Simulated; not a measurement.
Wavefunction ladder for C4H7ClO3Ti, SMILES `[CH3][Ti-]1([OH])([Cl])[O]C=CC=[O+]1`

```xyz
16

C    -1.8487    1.3668   -0.0179
Ti   -0.1772    0.5868   -0.9609
O    -0.6629   -0.2650   -2.4496
Cl    0.4500    2.5826   -1.7782
O     1.6030    0.3825   -0.1061
C     2.0870   -0.3849    0.7796
C     1.4025   -1.4033    1.4157
C     0.0840   -1.6787    1.0594
O    -0.5836   -1.0315    0.2148
H    -2.2855    2.1534   -0.6341
H    -2.5747    0.5793    0.1841
H    -1.4962    1.7997    0.9256
H    -0.6150    0.0634   -3.3501
H     3.1383   -0.2106    1.0316
H     1.9028   -2.0124    2.1543
H    -0.4238   -2.5281    1.5316
```

Charge 0, multiplicity 1. Correlated methods include outer-core shells of Ti, which these sets cover unevenly. Scalar relativity is left out up to krypton. All single points use the PBE0-D4/def2-TZVP geometry. It is one conformer, not always the lowest. Frozen core, restricted reference, the Gaussian-basis code of the program.

| basis | HF (Eh) | MP2 corr. | CCSD corr. | (T) | CCSD(T) total |
| --- | --- | --- | --- | --- | --- |
| def2-SVP | -1687.64610 | -1.52503 | -1.57494 | -0.06492 | -1689.28596 |
| def2-TZVPP | -1688.37825 | -1.97346 | -2.00841 | -0.10289 | -1690.48955 |
| def2-QZVPP | -1688.42286 | -2.12774 | – | – | – |

Wall times of runs on this molecule (16 atoms): PBE0-D4/def2-SVP single point, 3.9 s on 4 threads; PBE0-D4/def2-TZVP vibrational analysis, 5 min on one NVIDIA H100 GPU, with 4 threads. The processor was AMD EPYC 7R13. The hosts and some GPUs were shared, and the program was a development build.
